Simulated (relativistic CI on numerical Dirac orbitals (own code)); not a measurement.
Inner-shell lines of Hg XLVIII

Computed by Dirac-Coulomb-Breit CI, orbitals from a KLI potential per configuration, a model potential for QED, valence Slater integrals scaled by 0.9 (own radial code, finite nucleus).

CI space (outside the closed core 2s2 2p6 3s2 3p6 3d10): 1s2 4s2 4p3, 1s 4s2 4p4, 1s 4s2 4p3 5p, 1s2 4s 4p4, 1s 4s 4p5, 1s 4s 4p4 5p. Levels of other configurations are missing.

The table holds the strongest lines. The upper levels have an inner-shell vacancy. Auger decay, open to those above the ionisation limit, is not computed, and radiative decays to configurations outside the model are missing too. Absolute energies can be off by a few tenths of a per cent, and at this charge the scaling can make term splittings too narrow, so close lines can change order. LS names give the leading component, which can be well under half, for lower levels too. Brackets number the levels in order of energy.

```tsv
λ (Å)	Upper	Lower	A (s⁻¹)	gA (s⁻¹)
0.149658	1s 4s2 4p4 4P_5/2 [14]	1s2 4s2 4p3 2D°_5/2 [3]	5.89e+14	3.54e+15
0.14965	1s 4s2 4p4 2P_3/2 [15]	1s2 4s2 4p3 2D°_5/2 [3]	1.13e+15	4.54e+15
0.149647	1s 4s2 4p4 4P_5/2 [14]	1s2 4s2 4p3 4S°_3/2 [2]	7.05e+14	4.23e+15
0.149397	1s 4s2 4p4 4P_5/2 [14]	1s2 4s2 4p3 2P°_3/2 [1]	5.09e+14	3.05e+15
0.149397	1s 4s 4p5 2P°_3/2 [22]	1s2 4s 4p4 2S_1/2 [6]	9.78e+14	3.91e+15
0.149389	1s 4s2 4p4 2P_3/2 [15]	1s2 4s2 4p3 2P°_3/2 [1]	2.80e+15	1.12e+16
0.149383	1s 4s2 4p4 2D_3/2 [20]	1s2 4s2 4p3 2P°_1/2 [4]	8.41e+14	3.36e+15
0.149379	1s 4s2 4p4 2D_5/2 [19]	1s2 4s2 4p3 2D°_5/2 [3]	1.38e+15	8.26e+15
0.149379	1s 4s 4p5 4P°_5/2 [21]	1s2 4s 4p4 4P_5/2 [5]	1.44e+15	8.65e+15
0.149375	1s 4s2 4p4 4P_3/2 [17]	1s2 4s2 4p3 4S°_3/2 [2]	8.46e+14	3.38e+15
0.149371	1s 4s2 4p4 2P_1/2 [18]	1s2 4s2 4p3 4S°_3/2 [2]	2.30e+15	4.61e+15
0.149369	1s 4s2 4p4 2D_3/2 [20]	1s2 4s2 4p3 2D°_5/2 [3]	1.50e+15	6.02e+15
0.149364	1s 4s 4p5 2P°_3/2 [22]	1s2 4s 4p4 4P_5/2 [5]	2.02e+15	8.07e+15
0.147665	1s 4s2 4p3 5p 2F_7/2 [43]	1s2 4s2 4p3 2D°_5/2 [3]	3.89e+14	3.11e+15
0.147549	1s 4s2 4p3 5p 2D_5/2 [36]	1s2 4s2 4p3 2P°_3/2 [1]	7.77e+14	4.66e+15
0.147546	1s 4s 4p4 5p 4P°_5/2 [88]	1s2 4s 4p4 4P_5/2 [5]	8.29e+14	4.97e+15
0.147541	1s 4s 4p4 5p 4D°_7/2 [89]	1s2 4s 4p4 4P_5/2 [5]	5.81e+14	4.65e+15
0.147536	1s 4s2 4p3 5p 4P_5/2 [55]	1s2 4s2 4p3 4S°_3/2 [2]	6.64e+14	3.98e+15
0.147534	1s 4s2 4p3 5p 2D_5/2 [60]	1s2 4s2 4p3 2D°_5/2 [3]	7.43e+14	4.46e+15
0.147532	1s 4s2 4p3 5p 2F_7/2 [62]	1s2 4s2 4p3 2D°_5/2 [3]	6.36e+14	5.08e+15
```

Time and hardware: the run behind this took 0.29 s on one thread (processor not recorded).
